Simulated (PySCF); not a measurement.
## Simulated characterisation data

PySCF 2.14.0 with density-fitted response routines calculation with geometry from GFN2-xTB and PBE0/pcSseg-1 with gauge-including orbitals; non-relativistic, one averaged value for each set of equivalent atoms, in vacuum, single conformer.

δ = σ(ref) − σ, references computed at the same level: TMS for 1H and 13C. Splittings of carbon signals by F and P are missing where no couplings were computed. Where no couplings were computed, multiplicities follow the n + 1 count of equivalent neighbours, and m marks all less simple cases (inequivalent or close neighbours, rings, F or P nearby). Shifts are as computed. Against solution values, carbons near 30 ppm lie about +3 ppm off and those near 130 ppm about +5 ppm. Of 1211 compounds with measured shifts, 218 miss one by over three times the rms of a fit or turn the order of signals round; such compounds aren't used in these exercises. OH and NH positions are gas-phase values without hydrogen bonding to other molecules.

Compound 1 (C₉H₉N). 1H NMR (500 MHz, computed): δ 10.79 (br s, 1H), 8.08 (s, 1H), 6.51 (m, 1H), 6.40 (m, 1H), 6.37 (m, 1H), 6.28 (m, 1H), 6.25 (m, 1H), 6.14 (m, 1H), 6.13 (d, 1H). 13C{1H} NMR (computed): δ 172.4 (CH), 148.5 (CH), 147.2 (C), 146.0 (CH), 142.1 (CH), 141.4 (CH), 140.6 (CH), 139.9 (CH), 137.7 (CH). Structure: `C1=C/C(/C=N\[H])=C\C=C/C=C\1`.

Compound 2 (C₉H₉N). 1H NMR (500 MHz, computed): δ 7.82 (s, 1H), 7.52 (br s, 1H), 7.45 (m, 1H), 7.36 (m, 1H), 7.10 (m, 1H), 6.73 (m, 1H), 2.62 (s, 3H). 13C{1H} NMR (computed): δ 137.5, 133.9, 133.2, 128.2, 126.8, 125.5, 114.2, 107.4, 24.5. Structure: `N1C2=CC=C(C)C=C2C=C1`.

Compound 3 (C₁₀H₇FSi). 1H NMR (500 MHz, computed): δ 7.84 (d, 1H), 7.59 (d, 1H), 7.54 (m, 1H), 7.34 (m, 1H), 4.89 (m, 2H), 3.05 (s, 1H). 13C{1H} NMR (computed): δ 186.6, 156.0, 142.5, 140.1, 135.6, 132.7, 131.1, 121.0, 91.8, 86.7. Structure: `c12cccc(C#C)c1C=C(F)[SiH2]2`.

Compound 4 (C₉H₉N). 1H NMR (500 MHz, computed): δ 8.01 (d, 1H), 7.63 (d, 1H), 7.24 (m, 1H), 6.96 (m, 1H), 6.83 (m, 1H), 6.75 (m, 1H), 2.60 (s, 3H). 13C{1H} NMR (computed): δ 134.9, 128.1, 123.7, 122.5, 119.4, 116.6, 113.9, 111.8, 13.6. Structure: SMILES Cc1ccn2ccccc12.

Time and hardware: 4 timed runs behind this (PBE0/pcSseg-1 NMR shielding; inputs of 19 atoms) took 35 to 68 s of wall time each, on one thread of Arm Neoverse V2 (where recorded). Some hosts were shared, so the times are rough.
